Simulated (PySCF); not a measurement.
B(H)3(OH2) (BH5O), SMILES B.O (of its parts, which are bonded in the computed structure), neutral, multiplicity 1.

Geometry: B3LYP-D3(BJ)/def2-TZVP.

Method: B3LYP/def2-TZVPD (PySCF).

The molecule is in vacuum.

| Quantity | Value |
|---|---|
| total energy | -103.11097 hartree |
| point group | Cs |
| highest occupied level | -8.05 eV |
| lowest empty level | -1.22 eV |
| orbital gap | 6.83 eV |
| dipole moment | 4.27 D |
| quadrupole, principal values (traceless, Buckingham form, about the centre of nuclear charge) | -4.26, 1.57, 2.69 D·Å |
| mean static polarisability | 28.1 bohr³ (4.16 Å³) |
| polarisability, principal values | 26.9, 28.2, 29.1 bohr³ |
